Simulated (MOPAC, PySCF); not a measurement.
C$_{9}$H$_{14}$, SMILES `C=C[C@H]1[C@H]2CC[C@@H]1CC2` (C–C–C–C torsion 126°), neutral singlet in the gas phase. 

Cartesian coordinates (Å):
SMILES: C=C[C@H]1[C@H]2CC[C@@H]1CC2
```xyz
23

C      3.1718     0.2090     0.2131
C      1.8819     0.4900     0.4086
C      0.7491    -0.2691    -0.1948
C     -0.3152    -0.8185     0.7846
C     -0.9710     0.4634     1.3196
C     -0.9507     1.4095     0.0913
C     -0.2858     0.5543    -0.9979
C     -1.2735    -0.5424    -1.4184
C     -1.2938    -1.4894    -0.1888
H      3.4830    -0.6251    -0.4249
H      3.9642     0.7988     0.6809
H      1.6271     1.3371     1.0570
H      1.1601    -1.0837    -0.8155
H      0.0673    -1.4875     1.5688
H     -0.4002     0.8824     2.1623
H     -1.9879     0.2685     1.6930
H     -0.3691     2.3220     0.2931
H     -1.9563     1.7371    -0.2135
H      0.1235     1.1354    -1.8368
H     -0.9161    -1.0650    -2.3190
H     -2.2649    -0.1283    -1.6580
H     -2.2965    -1.5994     0.2521
H     -0.9470    -2.4992    -0.4568
```
Charge 0, multiplicity 1.

All levels are single points at this geometry (PBE0-D3(BJ)/def2-SVP); Pople sets use spherical d functions. Orbital energies aren't observables, and empty levels follow the basis.

| level | HOMO (eV) | LUMO (eV) | gap (eV) | dipole (D) | vertical IE, Delta-SCF (eV) |
|---|---|---|---|---|---|
| PBE-D3(BJ)/def2-TZVP in PySCF | -6.01 | -0.71 | 5.30 | 0.47 | 8.69 |
| TPSSh-D3(BJ)/def2-TZVP in PySCF | -6.44 | -0.09 | 6.35 | 0.45 | 8.74 |
| B3LYP/6-31G* in PySCF | -6.57 | 0.66 | 7.22 | 0.37 | 8.71 |
| M06-2X/6-31G* in PySCF | -8.05 | 1.75 | 9.80 | 0.32 | – |
| AM1 in MOPAC | -9.87 | 1.33 | 11.20 | 0.24 | – |
| PM7 in MOPAC | -9.89 | 1.12 | 11.01 | 0.58 | – |
